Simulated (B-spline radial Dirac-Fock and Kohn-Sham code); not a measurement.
**Pu²⁺: scattering cross sections and density moments**

System: Pu²⁺, configuration [Rn] 5f6.

Input of the calculation (task.json; shells as n, l, electrons):

```json
{"items": [{
  "Z": 94,
  "q": 2,
  "cfg": [[1, 0, 2], [2, 0, 2], [2, 1, 6], [3, 0, 2], [3, 1, 6], [3, 2, 10], [4, 0, 2], [4, 1, 6], [4, 2, 10], [4, 3, 14], [5, 0, 2], [5, 1, 6], [5, 2, 10], [5, 3, 6], [6, 0, 2], [6, 1, 6]],
  "A": 244,
  "rrms": 5.8948,
  "do": ["scatter"],
  "s": [0.0, 0.09, 0.11, 0.13, 0.16, 0.2, 0.25, 0.31, 0.38, 0.48, 0.59, 0.73, 0.9, 1.12, 1.39, 1.72, 2.13, 2.63, 3.26, 4.04, 5.0, 6.19, 7.67],
  "pz": [0, 0.1, 0.2, 0.3, 0.4, 0.5, 0.6, 0.8, 1.0, 1.2, 1.4, 1.6, 1.8, 2.0, 2.5, 3.0, 4.0, 5.0, 7.0, 10.0, 15.0, 20.0, 30.0, 40.0, 60.0, 100.0],
  "hv_scatter": [1000, 2000, 5000, 8047.8, 10000, 20000, 100000, 500000]
}]}
```

Launch: `python xray_run.py task.json out`

Calculated with a radial finite-basis atomic code, using relativistic Hartree-Fock (Dirac-Fock) wave functions, averaged over the configuration.

* Sum of ⟨r⟩: 49.47 bohr
* Sum of ⟨r²⟩: 56.66 bohr²
* Sum of ⟨1/r⟩: 817.55 per bohr
* Langevin diamagnetic susceptibility: -44.9 × 10⁻⁶ cm³/mol
* Lamb shielding (α²/3)Σ⟨1/r⟩: 14510 ppm

Coherent scattering is the Thomson cross section weighted by f₀², without anomalous dispersion; incoherent scattering is Klein-Nishina weighted by S. The Lamb formula is the non-relativistic shielding expression. Electron correlation is left out.

```tsv
hν (keV)	coherent (b)	incoherent (b)	incoherent per electron (b)
1	5472	0.9449	0.0103
2	5072	2.987	0.0325
5	3669	8.967	0.0975
8.0478	2707	13.73	0.149
10	2277	16.28	0.177
20	1120	25.35	0.276
100	105.5	37.37	0.406
500	5.910	25.80	0.280
```

Incoherent scattering overtakes coherent scattering between 100 and 500 keV.
